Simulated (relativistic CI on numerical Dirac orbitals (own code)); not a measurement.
## One change at a time: At60+

Base calculation: Dirac-Coulomb-Breit CI, separate exchange-only KLI orbitals for each configuration, a model potential for QED, unscaled Slater integrals.

Configurations in the expansion (outside the closed core [Ne]): 3s2.3p6.3d7, 3s2.3p5.3d8, 3s2.3p4.3d9, 3s.3p6.3d8, 3p6.3d9, 3s.3p5.3d9, 3s2.3p6.3d6.4s, 3s2.3p6.3d6.4p, 3s2.3p4.3d8.4s, 3s2.3p6.3d6.4d, 3s2.3p4.3d8.4p, 3s2.3p5.3d7.4s, 3s2.3p6.3d6.4f, 3s2.3p5.3d7.4p, 3s2.3p6.3d5.4s2, 3s.3p6.3d7.4s. Levels of other configurations are missing.

The lowest level and the first level of each name with at least 55 % of one term (blank where a level has no safe partner in the second run):

| Level | Base (eV) | Shift (eV) |
| --- | --- | --- |
| 3s2.3p6.3d7 4F_9/2 | 0.00 | 0.00 |
| 3s2.3p6.3d7 4F_7/2 | 130.07 | +0.02 |
| 3s2.3p6.3d7 4P_5/2 | 145.30 | +0.01 |
| 3s2.3p6.3d7 2H_11/2 | 147.58 | +0.01 |
| 3s2.3p6.3d7 2F_7/2 | 157.00 | +0.01 |
| 3s2.3p6.3d7 2F_5/2 | 161.76 | +0.01 |
| 3s2.3p6.3d7 2D_3/2 | 184.52 | +0.01 |
| 3s2.3p6.3d7 4F_5/2 | 268.33 | +0.03 |
| 3s2.3p6.3d7 2H_9/2 | 278.69 | +0.03 |
| 3s2.3p5.3d8 4G°_11/2 | 543.44 | -0.24 |
| 3s2.3p5.3d8 2D°_5/2 | 557.78 | -0.24 |
| 3s2.3p5.3d8 4F°_9/2 | 566.55 | -0.24 |
| 3s2.3p5.3d8 2P°_3/2 | 598.98 | -0.24 |
| 3s2.3p5.3d8 4G°_9/2 | 683.27 | -0.24 |
| 3s2.3p5.3d8 2H°_11/2 | 708.20 | -0.24 |
| 3s2.3p5.3d8 2G°_9/2 | 731.52 | -0.24 |
| 3s2.3p5.3d8 2F°_5/2 | 746.93 | -0.24 |
| 3s2.3p5.3d8 4D°_1/2 | 849.52 | -0.24 |
| 3s2.3p4.3d9 4F_9/2 | 1133.32 | -0.14 |
| 3s2.3p4.3d9 2P_1/2 | 1144.70 | -0.14 |
| 3s2.3p4.3d9 2D_5/2 | 1167.96 | -0.12 |

At this charge energies of transitions that change n are usually good to better than 1 %, and those within a shell (Δn = 0) to a few per cent.

Problem. One thing was changed in a second run, which moved the levels as shown. Which?
A. QED terms removed
B. one mean potential for all configurations
C. Breit term removed
D. configuration mixing switched off
E. P86 correlation estimate

Solution. B. One mean potential for all configurations. One potential for all configurations removes the relaxation of the orbitals, which moves whole configurations and changes the integrals a little.

LS names give the leading component of a level, which can be under half, so a name can repeat, a term be missing and a line seem to break the LS rules.

Of two timed runs behind this, the shorter needed 0.86 s of wall time and the longer 1 s, on one thread (processor not recorded).
